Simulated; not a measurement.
The aim was a calculation of C7H15, charge +1, singlet, at a GFN2-xTB geometry (a state made from the parent by changing its charge) with CCSD/STO-3G.

The input:
Input:
```yaml
crystal:
  periodic: [false, false, false]
  atoms:
    - {symbol: C, position_ang: [3.27790449, -0.65878401, -0.14797488]}
    - {symbol: C, position_ang: [2.41774014, 0.44606311, 0.19199550]}
    - {symbol: C, position_ang: [1.25602984, 0.34861045, 1.00834560]}
    - {symbol: C, position_ang: [0.27062355, 0.08915205, -0.20998507]}
    - {symbol: C, position_ang: [-1.16049125, 0.16520136, 0.33253252]}
    - {symbol: C, position_ang: [-2.14559744, -0.15446643, -0.79515247]}
    - {symbol: C, position_ang: [-3.57157510, -0.09230389, -0.25876775]}
    - {symbol: H, position_ang: [2.94274901, -1.61649620, 0.24357982]}
    - {symbol: H, position_ang: [4.26082959, -0.42724700, 0.28846558]}
    - {symbol: H, position_ang: [3.48590244, -0.71398444, -1.21984346]}
    - {symbol: H, position_ang: [2.64177690, 1.40622676, -0.26336795]}
    - {symbol: H, position_ang: [1.21970069, -0.50582601, 1.67946187]}
    - {symbol: H, position_ang: [0.95319400, 1.26817544, 1.50237319]}
    - {symbol: H, position_ang: [0.38869201, 0.83947392, -0.99259473]}
    - {symbol: H, position_ang: [0.45664350, -0.89866102, -0.62901747]}
    - {symbol: H, position_ang: [-1.36515437, 1.16326665, 0.72007792]}
    - {symbol: H, position_ang: [-1.28828776, -0.55153607, 1.14423538]}
    - {symbol: H, position_ang: [-2.02750996, 0.56441334, -1.60688440]}
    - {symbol: H, position_ang: [-1.94758475, -1.15130467, -1.19123823]}
    - {symbol: H, position_ang: [-3.80176570, 0.89933724, 0.12135135]}
    - {symbol: H, position_ang: [-4.26703095, -0.32196232, -1.06197173]}
    - {symbol: H, position_ang: [-3.71995989, -0.81471128, 0.53941242]}
basis:
  gaussian:
    orbitals: STO-3G
total_charge: 1
magnetization: {spin_polarized: false}
correlation: {method: ccsd}
scf:
  occupations: {method: fixed}
```

It wrote (shortened):

```
Error: invalid value for `basis.gaussian`: such a run doesn't read scf.occupations; remove what it names
```

### Question
Diagnose this run.

### Answer
A plane-wave key was typed in a Gaussian-basis run. The program stops before any SCF cycle: `Error: invalid value for 'basis.gaussian': such a run doesn't read scf.occupations; remove what it names`. Mend: drop it.
```diff
 correlation: {method: ccsd}
-scf:
-  occupations: {method: fixed}
```
The mended run converges to -270.82162 Eh.
